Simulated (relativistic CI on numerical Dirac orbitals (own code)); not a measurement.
Bh LXXXIV: sensitivity of the levels to the model

Base calculation: Dirac-Coulomb-Breit CI, orbitals from a KLI potential per configuration, QED by a radiative potential, unscaled Slater integrals.

Configuration list (outside the closed core [Ne]): 3s2 3p6 3d6, 3s2 3p5 3d7, 3s2 3p4 3d8, 3s 3p6 3d7, 3p6 3d8, 3s 3p5 3d8, 3s2 3p6 3d5 4s, 3s2 3p6 3d5 4p, 3s2 3p4 3d7 4s, 3s2 3p6 3d5 4d, 3s2 3p5 3d6 4s, 3s2 3p6 3d5 4f, 3s2 3p4 3d7 4p, 3s2 3p6 3d4 4s2, 3s2 3p5 3d6 4p, 3s2 3p4 3d7 4d, 3s2 3p6 3d4 4s 4p, 3s 3p5 3d7 4s, 3s2 3p6 3d5 5s, 3s2 3p5 3d5 4s2, 3s 3p6 3d6 4s, 3s2 3p6 3d5 5p, 3s2 3p6 3d5 5f, 3p6 3d7 4s, 3s 3p6 3d6 4p, 3p6 3d7 4p, 3s 3p6 3d5 4s2, 3s2 3p6 3d5 6s, 3p6 3d6 4s2. Levels of other configurations are missing.

Variants: (1) valence Slater integrals scaled by 0.9; (2) Breit term removed; (3) only the first configuration. Shifts of the energy above 3s2 3p6 3d6 3F_4, in eV, for the lowest level and the first level of each name with at least 55 % of one term (blank where a level changes its place among those of its configuration and J or its character, or is not in the variant):

```tsv
Level	Base	Δ(1)	Δ(2)	Δ(3)
3s2 3p6 3d6 3F_4	0.00	0.00	0.00	0.00
3s2 3p6 3d6 3P_0	49.73	-4.03	-5.85	+2.12
3s2 3p6 3d6 3H_6	396.75	-0.63	+13.45	-1.51
3s2 3p6 3d6 3G_5	398.46	-0.49	+10.41	-1.18
3s2 3p6 3d6 3F_3	441.98	-4.15	+4.94	+0.38
3s2 3p6 3d6 3P_1	442.85	-3.86	+1.79	+0.62
3s2 3p6 3d6 5D_2	784.87	+1.63	+9.68	-0.84
3s2 3p6 3d6 5D_0	788.92	+1.33	+8.21	-0.62
3s2 3p6 3d6 3H_5	796.49	-0.34	+16.93	-1.54
3s2 3p6 3d6 1I_6	799.12	-1.01	+20.69	-1.83
3s2 3p6 3d6 1S_0	905.33	-10.00	+6.52	+1.97
3s2 3p5 3d7 3P°_0	941.44	+4.22	+6.99	
3s2 3p5 3d7 3F°_4	967.36	+1.63	+7.87	
3s2 3p5 3d7 5G°_5	1320.14	+4.98	+17.63	
3s2 3p5 3d7 3I°_7	1346.25	+1.52	+24.76
```

At this charge energies of transitions that change n are usually good to better than 1 %, and those within a shell (Δn = 0) to a few per cent.

Ionisation energy from the two ground configurations alone: base 11774.7 eV; Breit term removed 11783.2 eV. The NIST ASD value (theoretical) is 11780 eV.

LS names give the leading component of a level, which can be under half, so a name can repeat, a term be missing and a line seem to break the LS rules.

Cost: 4 timed runs behind this took 0.06 to 22 s of wall time each, on one thread (processor not recorded).
